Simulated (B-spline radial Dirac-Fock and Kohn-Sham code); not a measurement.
Z = 106 (seaborgium), transition energy 50.9 keV. These are calculated numbers from a radial atomic solver; the model is a Dirac-Hartree-Slater potential of the neutral atom with a Latter tail (no hole, which puts coefficients of high multipoles low close above an edge), finite nucleus with surface currents. The K shell is not open to conversion at this energy. Subshells that would emit electrons below 1 keV are left out.

Question: A pure transition shows α(L) = 27200, L1/L2 = 0.0205 and L1/L3 = 0.0326. What is its multipolarity?
A. M1
B. M2
C. E4
D. E3
E. M3
F. E2
G. E1
H. M4

Answer: D. For comparison, α(L), L1/L2, L1/L3 are E1 0.743, 0.569, 0.586; E2 790, 0.0450, 0.0663; E4 368000, 0.0128, 0.0168; M1 110, 6.39, 335; M2 4020, 16.0, 2.30; M3 196000, 20.8, 0.173; M4 5.42e+06, 21.1, 0.0364.
